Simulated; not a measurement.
The structure below was handed to an optimiser as a first guess. SH4, start shape: square planar.

```xyz
5

S      0.0000     0.0000     0.0000
H      1.3895     0.0000     0.0000
H      0.0000     1.3895     0.0000
H     -1.3895     0.0000     0.0000
H      0.0000    -1.3895     0.0000
```
Charge 0, spin multiplicity 1.

Level of theory: PBE/def2-TZVP, restricted as run.

After 3 energy evaluations the energy has fallen by 0.09 kcal/mol and the intended bonds are there, in a shape that is square planar. The end point (D4h): first-order saddle, 471i cm⁻¹. The lowest imaginary mode moves mainly H2, H3, H4, H5. The symmetry of the start probably held the run here.
Pushed off the saddle, the structure relaxes by a further 1.43 kcal/mol and now the bonds are those of the previous point, in a shape that is four-coordinate with largest angles of 156° and 156° (now against before: sorted bond angles differing by up to 24°). The end point (C4v): minimum.

Final distances S1–H2 1.411 Å, S1–H3 1.411 Å, S1–H4 1.411 Å, S1–H5 1.411 Å; angles at S1 87, 87, 87, 87, 156, 156°.

Bonds are judged by distance (1.2 times the sum of covalent radii, 1.32 for bridging hydrogen, 1.5 where pieces are held stiffly; atoms across a flat four-ring of two O, N, S or halogen bridges, and doubly bridged s-block atoms, are not joined).
